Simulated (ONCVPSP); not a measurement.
# Cutoff test, magnesium (Mg), ONCV

| Item | Value |
| --- | --- |
| Element | magnesium |
| Generator | ONCVPSP 4.0.1 |
| Type | optimised norm-conserving Vanderbilt (ONCV) |
| Functional | PBE |
| Relativity | fully relativistic |
| Frozen core | [He] |
| Valence charge | 10 |
| Reference configuration | 2s2 2p6 3s1.75 3p0.25 |
| Partial waves | 2s+3s: rc 1.30 bohr, ncon 4, nbas 7, qcut 10.9 1/bohr, 2 projectors; 2p+3p: rc 1.05 bohr, ncon 4, nbas 7, qcut 13.8 1/bohr, 2 projectors |
| Local potential | polynomial inside 0.70 bohr (lpopt 5, dvloc0 -1 Ha) |
| Core correction | polynomial model core, fcfact 0.35 |

Open shells are filled in proportion to 2j + 1.

Q: For each optimised wave give the share of its norm inside rc, the residual kinetic energy above qcut (Ha) and the cutoffs (Ha) for errors of 10, 1, 0.1 and 0.01 mHa per electron.

A:

| wave | norm inside rc | residual KE | 10 mHa | 1 mHa | 0.1 mHa | 0.01 mHa |
| --- | --- | --- | --- | --- | --- | --- |
| 2s | 0.954 | 1.7e-08 | 16.4 | 22.3 | 27.7 | 32.4 |
| 3s | 0.035 | 6.6e-09 | 9.6 | 15.0 | 20.0 | 37.2 |
| 2p j=3/2 | 0.853 | 1.5e-06 | 57.9 | 70.7 | 80.8 | 88.4 |
| 3p j=3/2 | 0.012 | 1.4e-07 | 33.2 | 52.4 | 67.4 | 79.6 |
| 2p j=1/2 | 0.855 | 1.5e-06 | 58.0 | 70.8 | 80.8 | 88.5 |
| 3p j=1/2 | 0.012 | 1.5e-07 | 33.4 | 52.5 | 67.5 | 79.7 |

The occupied waves need 71 Ha and 81 Ha for 1 and 0.1 mHa. 1 of 4 tests not solved or not reliable.

The ONCVPSP run behind this took 5.3 s of wall time on one thread (processor not recorded).
